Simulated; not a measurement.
All-electron atom: Np V in [Rn] 5f3.

Calculated with a radial shooting solver on a logarithmic mesh with Libxc functionals: scalar-relativistic Kohn-Sham, SCAN, spin-polarised, spherical densities, finite nucleus; open shells are filled with parallel spins first (spin-orbit coupling, left out, can overturn this in heavy ions); meta-GGA in the generalised Kohn-Sham scheme; Fermi nuclear charge, rms radius 5.7436 fm.

Energy parts (hartree):
part                       energy
total                 -28750.0624
kinetic                33921.6202
electron-nucleus      -72742.3157
Hartree                10551.9885
exchange-correlation    -481.3554

Orbitals (lengths in bohr, moments of r in powers of bohr; <r^-3> diverges for s and p1/2; r(90%) holds 90 % of the orbital's charge):
| orbital | occ. | eigenvalue (hartree) | r(90%) | <r^2> | <r^-3> |
|---|---|---|---|---|---|
| 1s up | 1 | -4380.233 | 0.0249 | 0.0002540 | - |
| 1s down | 1 | -4380.233 | 0.0249 | 0.0002540 | - |
| 2s up | 1 | -825.0062 | 0.0881 | 0.003786 | - |
| 2s down | 1 | -825.0054 | 0.0881 | 0.003786 | - |
| 2p up | 3 | -683.3464 | 0.0862 | 0.003404 | 49770 |
| 2p down | 3 | -683.3457 | 0.0862 | 0.003404 | 49770 |
| 3s up | 1 | -210.7828 | 0.214 | 0.02423 | - |
| 3s down | 1 | -210.7718 | 0.214 | 0.02423 | - |
| 3p up | 3 | -171.3976 | 0.224 | 0.02610 | 12130 |
| 3p down | 3 | -171.3853 | 0.224 | 0.02610 | 12130 |
| 3d up | 5 | -137.6028 | 0.211 | 0.02179 | 1332 |
| 3d down | 5 | -137.5920 | 0.211 | 0.02179 | 1332 |
| 4s up | 1 | -55.49141 | 0.449 | 0.1116 | - |
| 4s down | 1 | -55.48215 | 0.449 | 0.1116 | - |
| 4p up | 3 | -42.58098 | 0.489 | 0.1304 | 3208 |
| 4p down | 3 | -42.57223 | 0.489 | 0.1304 | 3208 |
| 4d up | 5 | -29.69517 | 0.520 | 0.1424 | 322.4 |
| 4d down | 5 | -29.68449 | 0.520 | 0.1424 | 322.4 |
| 4f up | 7 | -16.16130 | 0.538 | 0.1412 | 72.23 |
| 4f down | 7 | -16.14471 | 0.537 | 0.1411 | 72.24 |
| 5s up | 1 | -13.57272 | 0.921 | 0.4770 | - |
| 5s down | 1 | -13.54167 | 0.920 | 0.4766 | - |
| 5p up | 3 | -9.56980 | 1.04 | 0.6047 | 762.8 |
| 5p down | 3 | -9.52722 | 1.04 | 0.6042 | 765.5 |
| 5d up | 5 | -5.35308 | 1.25 | 0.8349 | 63.44 |
| 5d down | 5 | -5.29038 | 1.25 | 0.8353 | 63.82 |
| 5f up | 3 | -1.55120 | 1.98 | 1.906 | 7.073 |
| 6s up | 1 | -3.22723 | 1.99 | 2.218 | - |
| 6s down | 1 | -3.19549 | 2.02 | 2.260 | - |
| 6p up | 3 | -2.21928 | 2.40 | 3.185 | 136.2 |
| 6p down | 3 | -2.18653 | 2.41 | 3.214 | 135.3 |

The highest occupied level is 5f up at -42.210 eV. The density falls to 0.001 e/bohr^3 at r = 3.38 bohr. Spin moment in Bohr magnetons: 3. The spin density at the nucleus is 11.50 e/bohr^3 (1s 0.12, 2s -1.65, 3s -9.18, 4s 7.50, 5s -15.14, 6s 29.85). For comparison, the ionisation energy in NIST's Atomic Spectra Database is 48 eV (theoretical). In exact Kohn-Sham theory the highest level is minus the ionisation energy, but local and semilocal functionals leave it too shallow, through self-interaction and a potential that decays too fast; potentials with the right tail come closer. Summed over all electrons, <r^2> = 47.18 bohr^2, which gives a Langevin (diamagnetic) susceptibility term of -37.4 x 10^-6 cm^3/mol.

Empty levels of this run are not shown, since the potential may be unsettled where no density lies.

Timing: the run behind this took 0.32 s (wall time) on one thread (processor not recorded).
